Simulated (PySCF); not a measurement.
Screening by computed properties: pick the candidate that meets the target.

All species are isolated and taken at one optimised geometry, non-relativistic unless stated; the electronic structure was computed with PySCF and density fitting.

The conformers computed, where there is a choice (atom-mapped SMILES and torsion angles):
- `[CH:1]#[C:2]/[CH:3]=[CH:4]/[CH2:5][O:6][CH3:7]`: C3–C4–C5–O6 1°, C4–C5–O6–C7 -179°
- `[CH2:1]=[N:2][GeH2:3][NH2:4]`: C1–N2–Ge3–N4 -123°, H–N4–Ge3–N2 64°, H–N4–Ge3–N2 -63°
- `[CH3:1][C:2]#[C:3][SiH2:4][n:5]1[cH:6][cH:7][cH:8][cH:9]1`: C3–Si4–N5–C6 122°

The conformers of `CO[C@@H]1C[C@H](F)C[C@@H]2O[C@@H]21` aren't listed.

Question: Wanted: smallest rotational constant above 3 GHz (PBE0-D3(BJ)/def2-SVP) and electronic spatial extent ⟨r²⟩ about the centre of nuclear charge below 1250 bohr² (PBE0/def2-SVPD), at PBE0-D3(BJ)/def2-SVP geometries. Which candidate meets both?
A. `C#C/C=C/COC`
B. `[PH2][GeH3]`
C. `C=[N][GeH2][NH2]`
D. `CN1C=PC([SiH3])=C1[SiH3]`
E. `Cc1cc(C)[nH+]c(C)c1`

Answer: B. Computed values:
| species | smallest rotational constant | electronic spatial extent ⟨r²⟩ about the centre of nuclear charge |
| --- | --- | --- |
| CN1C=PC([SiH3])=C1[SiH3] | 0.650 GHz | 1749 bohr² |
| Cc1cc(C)[nH+]c(C)c1 | 0.903 GHz | 1315 bohr² |
| C#C/C=C/COC | 0.956 GHz | 1180 bohr² |
| C=[N][GeH2][NH2] | 2.673 GHz | 498 bohr² |
| [PH2][GeH3] | 3.768 GHz | 349 bohr² |

Question: Wanted: dipole moment between 1.7 D and 3.4 D (PBE0/def2-SVPD) and HOMO energy below -6.7 eV (PBE0/def2-SVPD), at PBE0-D3(BJ)/def2-SVP geometries. Which candidate meets both?
A. `C#C/C=C/COC`
B. `CC#C[SiH2]n1cccc1`
C. `Cn1cpc([SiH3])c1[SiH3]`
D. `C=[N][GeH2][NH2]`

Answer: A. Computed values:
```csv
species,dipole moment,HOMO energy
C=[N][GeH2][NH2],1.22 D,-6.90 eV
C#C/C=C/COC,2.17 D,-6.77 eV
CC#C[SiH2]n1cccc1,2.81 D,-6.11 eV
Cn1cpc([SiH3])c1[SiH3],4.05 D,-6.53 eV
```

Question: Wanted: HOMO–LUMO gap above 7.7 eV (PBE0/def2-SVPD) and lowest singlet excitation above 6 eV (TDDFT PBE0/def2-SVPD), at PBE0-D3(BJ)/def2-SVP geometries. Which candidate meets both?
A. `p1cn(c(c1[SiH3])[SiH3])C`
B. `c1n(ccc1)[SiH2]C#CC`
C. `CO[C@@H]1C[C@H](F)C[C@@H]2O[C@@H]21`
D. `[PH2][GeH3]`
E. `[NH2][GeH2][N]=C`
F. `Cc1cc(C)[nH+]c(C)c1`

Answer: C. Computed values:
```csv
species,HOMO–LUMO gap,lowest singlet excitation
c1n(ccc1)[SiH2]C#CC,5.74 eV,4.80 eV
p1cn(c(c1[SiH3])[SiH3])C,5.89 eV,5.03 eV
Cc1cc(C)[nH+]c(C)c1,6.03 eV,5.19 eV
[NH2][GeH2][N]=C,6.17 eV,4.15 eV
[PH2][GeH3],7.38 eV,6.41 eV
CO[C@@H]1C[C@H](F)C[C@@H]2O[C@@H]21,8.08 eV,6.97 eV
```

Question: Wanted: lowest triplet excitation (Tamm–Dancoff) above 4 eV (TDA PBE0/def2-SVPD) and static isotropic polarisability below 90 au (PBE0/def2-SVPD), at PBE0-D3(BJ)/def2-SVP geometries. Which candidate meets both?
A. `CO[C@@H]1C[C@H](F)C[C@@H]2O[C@@H]21`
B. `Cc1cc(C)[nH+]c(C)c1`
C. `CC#C[SiH2]n1cccc1`
D. `[NH2][GeH2][N]=C`

Answer: A. Computed values:
| species | lowest triplet excitation (Tamm–Dancoff) | static isotropic polarisability |
| --- | --- | --- |
| [NH2][GeH2][N]=C | 3.49 eV | 60.3 au |
| Cc1cc(C)[nH+]c(C)c1 | 3.92 eV | 97.8 au |
| CC#C[SiH2]n1cccc1 | 4.10 eV | 114.7 au |
| CO[C@@H]1C[C@H](F)C[C@@H]2O[C@@H]21 | 6.81 eV | 87.2 au |

Wall-clock times with 7 to 21 atoms in the input: PBE0-D3(BJ)/def2-SVP geometry optimisation (5 runs), 8.1 s to 2.2 min each; TDDFT PBE0/def2-SVPD (7 runs), 4.6 s to 9.7 min each. They ran on one thread of various Arm Neoverse and Intel Xeon processors (where recorded). Each time covers all that its run computed. Some hosts were shared with other jobs, which can slow a run.
